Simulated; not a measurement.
P, 15 electrons, occupied as [Ne] 3s2 3p2 3d1 (not the ground configuration).

Calculated with a radial shooting solver on a logarithmic mesh with Libxc functionals: Dirac Kohn-Sham, PBE, spin-unpolarised, spherical densities, finite nucleus; open shells fill j = l - 1/2 first; Fermi nuclear charge, rms radius 3.1889 fm.

Energy parts (Ry):
total: -683.24038
kinetic: 685.78121
electron-nucleus: -1624.36219
Hartree: 300.94114
exchange-correlation: -45.60053

Orbitals (lengths in bohr, moments of r in powers of bohr; r(max) is where P^2 peaks):
[
 {"orbital": "1s1/2", "occ.": "2", "eigenvalue (Ry)": "-153.6378", "<r^2>": "0.01445", "<r^4>": "0.0005400", "r(max)": "0.06764"},
 {"orbital": "2s1/2", "occ.": "2", "eigenvalue (Ry)": "-13.23356", "<r^2>": "0.3217", "<r^4>": "0.1897", "r(max)": "0.4188"},
 {"orbital": "2p1/2", "occ.": "2", "eigenvalue (Ry)": "-9.64241", "<r^2>": "0.2934", "<r^4>": "0.1889", "r(max)": "0.3529"},
 {"orbital": "2p3/2", "occ.": "4", "eigenvalue (Ry)": "-9.57492", "<r^2>": "0.2960", "<r^4>": "0.1920", "r(max)": "0.3546"},
 {"orbital": "3s1/2", "occ.": "2", "eigenvalue (Ry)": "-1.37997", "<r^2>": "3.880", "<r^4>": "24.95", "r(max)": "1.551"},
 {"orbital": "3p1/2", "occ.": "2", "eigenvalue (Ry)": "-0.72363", "<r^2>": "5.580", "<r^4>": "56.46", "r(max)": "1.761"},
 {"orbital": "3p3/2", "occ.": "0", "eigenvalue (Ry)": "-0.71895", "<r^2>": "5.617", "<r^4>": "57.21", "r(max)": "1.766"},
 {"orbital": "4s1/2", "occ.": "0", "eigenvalue (Ry)": "-0.15192", "<r^2>": "47.10", "<r^4>": "3588", "r(max)": "5.297"},
 {"orbital": "4p1/2", "occ.": "0", "eigenvalue (Ry)": "-0.07746", "<r^2>": "87.54", "<r^4>": "12030", "r(max)": "7.683"},
 {"orbital": "4p3/2", "occ.": "0", "eigenvalue (Ry)": "-0.07722", "<r^2>": "87.88", "<r^4>": "12120", "r(max)": "7.701"},
 {"orbital": "3d3/2", "occ.": "1", "eigenvalue (Ry)": "-0.04533", "<r^2>": "74.92", "<r^4>": "11860", "r(max)": "6.413"},
 {"orbital": "3d5/2", "occ.": "0", "eigenvalue (Ry)": "-0.04531", "<r^2>": "74.98", "<r^4>": "11880", "r(max)": "6.419"}
]

The highest occupied level is 3d3/2 at -0.617 eV. The configuration is held as typed, so some empty levels lie below it. Summed over all electrons, <r^2> = 96.29 bohr^2, which gives a Langevin (diamagnetic) susceptibility term of -76.3 x 10^-6 cm^3/mol.

Timing: the calculation behind this needed 0.08 s of wall time on one thread (processor not recorded).
